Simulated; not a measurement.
Ag2+, configuration [Ar] 3d10 4s1 4p6 4d10 (not the ground configuration). Method: scalar-relativistic Kohn-Sham, r2SCAN, spin-unpolarised, spherical densities, finite nucleus; meta-GGA in the generalised Kohn-Sham scheme; Fermi nuclear charge, rms radius 4.5454 fm; computed with a radial shooting solver on a logarithmic mesh with Libxc functionals.

Normalised radial functions P(r) = r R(r), r in bohr:

```
   r/bohr * 3p, o 4p, + 5s (the largest magnitude, 1.65, reaches the edge; | marks zero, & curves that meet)
 0.005307                             o&
 0.008175                             |&
  0.01259                             |o+*
  0.01955                             |+o  *
  0.03012                             |+  o    *
  0.04676                            +|     o       *
  0.07203                           + |      o         *
   0.1118                           + |   o     *
   0.1723                     *   o   |+
   0.2653  *                o         |   +
    0.412   *                      o  +
   0.6346                  *    +     |             o
   0.9854                           & |                 o
    1.518                             *       +o
    2.357                             * o         +
     3.63                             &      +
    5.592                             &+
    8.682                             &
```

3p: eigenvalue -590.90 eV, 1 radial node at r = 0.146 bohr, <r> = 0.367 bohr, 90 % of the charge inside 0.552 bohr. 4p: eigenvalue -84.469 eV, 2 radial nodes at r = 0.139, 0.443 bohr, <r> = 0.992 bohr, 90 % of the charge inside 1.46 bohr. 5s (empty): eigenvalue -20.230 eV, 4 radial nodes at r = 0.0390, 0.156, 0.424, 1.09 bohr, <r> = 2.51 bohr, 90 % of the charge inside 3.65 bohr.

Run time: the run behind this took 0.14 s (wall time) on one thread (processor not recorded).
